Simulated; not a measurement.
The structure below was handed to an optimiser as a first guess. [In(O)H2]−, start shape: pyramidal, angles summing to 284°.

```xyz
4

In    -0.0292     0.0000     0.6843
O      1.5088     0.0000    -0.2767
H     -0.7398     1.2309    -0.2038
H     -0.7398    -1.2309    -0.2038
```
Charge -1, spin multiplicity 1.

Q: What does the optimisation end at, by PBE-D3(BJ)/def2-TZVPD with def2 ECPs, restricted?

A: After 7 energy evaluations the energy has fallen by 205.9 kJ/mol and the intended bonds are there, in a shape that is trigonal planar. The end point (C2v): minimum.

Final geometry:
```xyz
4

In     0.0424     0.0000    -0.0016
O      1.9704     0.0000    -0.0644
H     -1.0064     1.4665     0.0330
H     -1.0064    -1.4665     0.0330
```

Bonds are judged by distance (1.2 times the sum of covalent radii, 1.32 for bridging hydrogen, 1.5 where pieces are held stiffly; atoms across a flat four-ring of two O, N, S or halogen bridges, and doubly bridged s-block atoms, are not joined).

The first relaxation and Hessian took around 30 core-seconds (rough).
